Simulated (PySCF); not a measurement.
Computed with PySCF with TPSSh-D3(BJ)/def2-TZVP // BP86-D3(BJ)/def2-SVP. Gas-phase values, no solvent. One relaxed conformer stands for a flexible species; it need not be the lowest. 

Reference species: [Zn(OCH3)(OH)] (neutral, multiplicity 1).

- charge on the central atom (meta-Löwdin): 1.28 e
- charge on the central atom (Mulliken): 0.58 e
- mean distance from the central atom to its bonded neighbours: 1.780 Å

Changed species: [Zn(OCH3)(Br)] (Y = Br; the reference has Y = OH).

**Question.** Predict the effect on the charge on the central atom (meta-Löwdin), charge on the central atom (Mulliken) and mean distance from the central atom to its bonded neighbours.

**Answer.** the charge on the central atom (meta-Löwdin) falls by 0.05 e, to 1.23 e; the charge on the central atom (Mulliken) drops by 0.03 e, to 0.55 e; the mean distance from the central atom to its bonded neighbours rises by 0.230 Å, to 2.010 Å.
